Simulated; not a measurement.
Species: the phosphorus ion P2+. Configuration: [Ne] 3s1 3p1 4p1 (not the ground configuration). All-electron calculation, Dirac Kohn-Sham, exchange-only PBE, spin-unpolarised, spherical densities, point nucleus; open shells fill j = l - 1/2 first. Program: a radial shooting solver on a logarithmic mesh with Libxc functionals.

Normalised radial functions P(r) = r R(r) (large component), r in bohr:

| r | 2s1/2 | 3d3/2 |
|---|---|---|
| 0.009687 | 0.2594 | 0.0000 |
| 0.01261 | 0.3222 | 0.0000 |
| 0.01656 | 0.3967 | 0.0000 |
| 0.02156 | 0.4759 | 0.0001 |
| 0.02807 | 0.5560 | 0.0002 |
| 0.03655 | 0.6261 | 0.0003 |
| 0.04798 | 0.6695 | 0.0007 |
| 0.06247 | 0.6587 | 0.0015 |
| 0.08135 | 0.5659 | 0.0030 |
| 0.1068 | 0.3549 | 0.0060 |
| 0.139 | 0.0249 | 0.0116 |
| 0.181 | -0.4076 | 0.0218 |
| 0.2357 | -0.8739 | 0.0394 |
| 0.3094 | -1.2687 | 0.0697 |
| 0.4029 | -1.4423 | 0.1157 |
| 0.5247 | -1.3446 | 0.1830 |
| 0.6832 | -1.0221 | 0.2748 |
| 0.8967 | -0.6056 | 0.3928 |
| 1.168 | -0.2753 | 0.5159 |
| 1.52 | -0.0891 | 0.6179 |
| 1.98 | -0.0187 | 0.6509 |
| 2.599 | -0.0021 | 0.5816 |
| 3.384 | -0.0001 | 0.4246 |
| 4.406 | 0.0000 | 0.2435 |
| 5.783 | 0.0000 | 0.0957 |
| 7.531 | 0.0000 | 0.0251 |
| 9.806 | 0.0000 | 0.0037 |
| 12.77 | 0.0000 | 0.0003 |

2s1/2: eigenvalue -204.92 eV, 1 radial node at r = 0.141 bohr, <r> = 0.519 bohr, 90 % of the charge inside 0.815 bohr. 3d3/2 (empty): eigenvalue -15.483 eV, 0 radial nodes, <r> = 2.38 bohr, 90 % of the charge inside 3.77 bohr.

Timing: the calculation behind this needed 0.08 s of wall time on one thread (processor not recorded).
